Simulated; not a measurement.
Polarisabilities and homonuclear dispersion coefficients (atomic units). All-electron calculation, non-relativistic Kohn-Sham, LB94 model potential, spin-unpolarised, spherical densities, point nucleus. Program: a radial shooting solver on a logarithmic mesh with Libxc functionals. Response by self-consistent Sternheimer equations with the Hartree and adiabatic LDA kernel. For heavy and open-shell atoms this level of theory can miss by tens of per cent. "Uncoupled" leaves out the induced potential. Quadrupole and octupole values are given only where no p, d or f shell is open. The Sternheimer factor gamma scales a distant field gradient at the nucleus by 1 - gamma.

species,configuration,alpha1 (bohr^3),"alpha1, uncoupled",alpha2 (bohr^5),alpha3 (bohr^7),C6,C8,Sternheimer gamma,recommended alpha1
C,[He] 2s2 2p2,11.97,16.83,-,-,46.93,-,-,11.3 +/- 0.4
Mn+,[Ar] 3d5 4s1,22.95,33.69,-,-,109.1,-,-,-
Ca3+,[Ne] 3s2 3p5,2.594,4.191,-,-,7.041,-,-,-
Li2+,1s1,0.06274,0.06342,0.02594,0.02720,0.01061,0.02502,0.116,-
F,[He] 2s2 2p5,3.544,4.178,-,-,9.270,-,-,3.74 +/- 0.08
He+,1s1,0.3348,0.3393,0.3265,0.7928,0.1304,0.7225,0.179,-

Recommended values: Schwerdtfeger and Nagle, table of static dipole polarisabilities (2023 update), measured or computed.

Beside tabulated values, note that spin-unpolarised runs miss the spin-polarisation part of the exchange energy of open shells.

Time and hardware: 6 timed runs behind this took 0.04 to 2.6 s of wall time each (median 0.15 s), on one thread (processor not recorded).
